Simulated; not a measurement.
C2H4Cl2Si, SMILES Cl/C=C\[SiH2]Cl.

Geometry: PBE0-D3(BJ)/def2-SVP. The structure was generated by enumeration; whether it is a known compound was not checked. One conformer was computed; it need not be the lowest.

Two levels are set side by side: PBE/def2-SVPD and PBE0/def2-SVPD. Energy differences of separate SCF runs at the same geometry; the states with an electron removed or added have multiplicity 2 and 2. Differences are taken from unrounded values.

| quantity | PBE |
|---|---|
| vertical ionisation energy (eV) | 9.66 |
| vertical singlet–triplet gap (eV) | 3.94 |

These are the PBE values. What does PBE0 give? (The exact figures need the calculation; the answer reports its results.)


| quantity | PBE0 | PBE minus PBE0 |
|---|---|---|
| vertical ionisation energy (eV) | 10.01 | -0.35 |
| vertical singlet–triplet gap (eV) | 3.85 | 0.09 |
